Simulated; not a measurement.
Reactions of CH₆GeSSi (`[GeH3][SiH]1CS1`).

Isolated molecules relaxed with PBE0-D4/def2-TZVP; ΔE leaves out vibrations. CCSD(T)/CBS adds triple-zeta CCSD(T) − MP2 to the extrapolated MP2 energy (def2 sets, frozen cores). This one scheme is used for every species. DFT in def2-TZVPP. Elements past krypton have def2 core potentials. For Ge, Te outer-core shells are correlated without core-valence functions, which leaves a few kJ/mol of doubt a bond. Scalar relativity is left out up to krypton. One conformer a species, not always the lowest.

```
                                                                                                   reaction  ωB97M-V (eV)  CCSD(T)/CBS(def2) (eV)
                                                `[GeH3][SiH]1CS1` + `P[TeH]` → `P[SiH]1CS1` + `[GeH3][TeH]`         -0.39                   -0.35
                                        `[GeH3][SiH]1CS1` + `CS[SiH2]O` → `O[SiH2][S][GeH3]` + `C[SiH]1CS1`         -0.93                   -0.89
                                           `[GeH3][SiH]1CS1` + `O[SiH3]` → `[SiH3][O][GeH3]` + `C1[SiH2]S1`         -0.15                   -0.11
                                                              `[GeH3][SiH]1CS1` + H₂O → `O[SiH]1CS1` + GeH₄         -0.87                   -0.77
                                                          `[GeH3][SiH]1CS1` + `C#C` → `C#C[SiH]1CS1` + GeH₄         -0.18                   -0.15
`[GeH3][SiH]1CS1` + `[SiH3][SiH2][GeH2][SiH2][SiH3]` → `[SiH3][SiH2][GeH2][SiH2][GeH3]` + `[SiH3][SiH]1CS1`         -0.01                   -0.01
                        `[GeH3][SiH]1CS1` + `[Cl][GeH]([Cl])[Cl]` → `Cl[SiH]1CS1` + `[Cl][GeH]([Cl])[GeH3]`         -0.43                   -0.41
                                  `[GeH3][SiH]1CS1` + `C=C(C)[SiH3]` → `C[SiH]1CS1` + `C=[C]([SiH3])[GeH3]`         -0.12                   -0.11
                                    `[GeH3][SiH]1CS1` + `C[O][AlH][NH2]` → `C[O][AlH][GeH3]` + `N[SiH]1CS1`          0.24                    0.27
                                                     `[GeH3][SiH]1CS1` + `PS` → `[SH][GeH3]` + `P[SiH]1CS1`         -0.44                   -0.42
```

Largest T1 diagnostic: 0.013, for `P[SiH]1CS1`.

Wall times of runs on species here (3 to 17 atoms): PBE0-D4/def2-TZVPP single point (28 runs), 0.2 to 16 s each on 2 to 4 threads, plus one NVIDIA H100 GPU for 2 of the runs; wB97M-V/def2-TZVPP single point (28 runs), 0.55 to 50 s each on 2 to 4 threads, plus one NVIDIA H100 GPU for 2 of the runs; PBE0-D4/def2-TZVP relaxation (28 runs), 0.8 s to 2 min each on 2 to 4 threads, plus one NVIDIA H100 GPU for 2 of the runs; PBE0-D4/def2-TZVP vibrational analysis (21 runs), 0.8 s to 11 min each on 2 to 4 threads. They ran on various AMD EPYC, Arm Neoverse and Intel Xeon processors (where recorded). Some hosts and some GPUs were shared, and the program was a development build.
